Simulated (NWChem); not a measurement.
System: AlH$_{3}$OF$_{2}$; SMILES of its parts O.[F][AlH][F]

```xyz
7

Al    -0.3391    -0.4929     0.0000
H     -0.4971    -2.0658     0.0000
F     -0.6192     0.3787     1.4288
F     -0.6192     0.3787    -1.4288
O      1.5969     0.0468     0.0000
H      1.6380     0.6412     0.7815
H      1.6380     0.6412    -0.7815
```
Atoms are numbered in this order, from 1.

Program: NWChem. Structure relaxed at the PBE-D3(BJ)/def2-SVP level. Ions are spin-unrestricted doublets at the neutral geometry; other ion states weren't tried. Functional: LC-ωPBE (HJS hole) with def2-SVP; the question gives the range parameter ω in 1/bohr.

Q: Estimate the computed values for range parameter (1/bohr) 0.15. Quantities: vertical ionisation energy, ΔSCF (eV); −ε(HOMO) (eV).

A: 
- vertical ionisation energy, ΔSCF (eV) = 11.35
- −ε(HOMO) (eV) = 9.59
